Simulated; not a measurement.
AlGeH6NSi (`[SiH3][Al]1[NH][GeH2]1`). The species carries charge 0 and has multiplicity 1.

```xyz
10

Si    1.518    1.824    0.767
Al   -0.053    0.082    0.072
N    -0.138   -1.345   -0.939
Ge   -1.924   -1.329   -0.255
H     2.748    1.811   -0.071
H     0.881    3.165    0.657
H     1.911    1.613    2.188
H     0.287   -1.998   -1.576
H    -2.977   -1.209   -1.382
H    -2.254   -2.614    0.541
```

(1) What are the harmonic wavenumbers in cm⁻¹ at PBE0-D4/def2-TZVP (finite differences of forces, unscaled)? (Estimate.)

(2) Is this a minimum?

(3) Give the ideal-gas thermochemistry at 298.15 K and 1 bar (rigid rotor, harmonic oscillator; point group C1, symmetry number 1).

Results:

(1) The program gave: 27, 93, 97, 244, 374, 430, 437, 446, 540, 557, 592, 641, 840, 862, 883, 933, 935, 942, 2088, 2088, 2206, 2219, 2222, 3636.

(2) Yes, all 24 modes are real.

(3) Zero-point energy 145.5 kJ/mol; H(298) − E = 168.7 kJ/mol; entropy 377.1 J/(mol·K), of which translation 171.2, rotation 116.9, vibration 89.0; G(298) − E = 56.2 kJ/mol. Modes under 100 cm⁻¹ are hindered rotations or soft bends, so the harmonic entropy is rough.

Wall times of runs on this molecule (10 atoms): PBE0-D4/def2-TZVP relaxation, 16 s; PBE0-D4/def2-TZVP vibrational analysis, 1.8 min. They ran on 4 threads of Intel Xeon at 2.6 GHz. The hosts were shared, and the program was a development build.
